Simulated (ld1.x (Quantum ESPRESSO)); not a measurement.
Results of a calculation; reference values are marked as such.
# Hardness and transferability of assorted potentials

Generated with ld1.x 7.5 (TM, RRKJ, ultrasoft, PAW), atompaw 4.2 or ONCVPSP 4.0.1. The cutoff is in Ry: for ld1.x and atompaw files where the sum of valence levels is converged to 10 mRy in a Bessel basis, for ONCV files where the hardest occupied wave has 1 mHa per electron of residual kinetic energy. The error is the largest all-electron minus pseudo excitation energy over each file’s own test configurations (ionisations up to +4, promotions, holes and added fractions of an electron), all of which were solved. The labels leave out finer settings (local radius, basis sizes, second energies), which also bear on the numbers. Spin-polarised tests are not counted. The rows are a selection from randomly drawn settings: files with unsolved tests, undetermined cutoffs or missed reference levels are left out.

A true bound ghost makes a file unfit for plane-wave use even where its test errors are small: the radial tests pick states by their node count and pass the ghost by.

```tsv
element	potential	cutoff (Ry)	largest error (meV)	bound ghosts
Te	ultrasoft, PBE, scalar-relativistic, rc 1.70/2.00/2.05 (spd), local smoothed, core correction no, reference 5s2 5p4	10	+241	s, d
I	TM, PBE, scalar-relativistic, rc 1.55/1.80/1.55/1.35 (spdf), local smoothed, core correction no, reference 4d10 5s2 5p5	100	+38	s, p
Bi	TM, PBE, scalar-relativistic, rc 1.55/1.85 (sp), local s, core correction yes, reference 6s2 6p3	55	-880	none
Po	TM, revPBE, fully relativistic, rc 1.60/1.65/1.40 (spd), local smoothed, core correction yes, reference 6s1.5 6p4.5	90	-20	s, p1/2, d5/2, p3/2, d3/2
```

**Question.** Fill in the row for Os: TM, PBEsol, scalar-relativistic, rc 2.65/3.65/2.05 (spd), local s, core correction yes, reference 5d6 6s1 6p1.

**Answer.** cutoff 35 Ry, largest error -128 meV, bound ghosts: none.

**Question.** Fill in the row for V: TM, PBEsol, fully relativistic, rc 2.90/1.20/1.25 (spd), local smoothed, core correction yes, reference 3p6 3d3 4s1.5 4p0.

**Answer.** cutoff 120 Ry, largest error -118 meV, bound ghosts: s.

**Question.** Fill in the row for Te: ultrasoft, BLYP, scalar-relativistic, rc 1.70/2.20/1.70 (spd), local smoothed, core correction no, reference 5s2 5p4.

**Answer.** cutoff 12 Ry, largest error +347 meV, bound ghosts: s, d.

Run times: 7 timed runs behind this needed 1.5 to 2.8 s of wall time each (median 1.9 s), on one thread (processor not recorded).
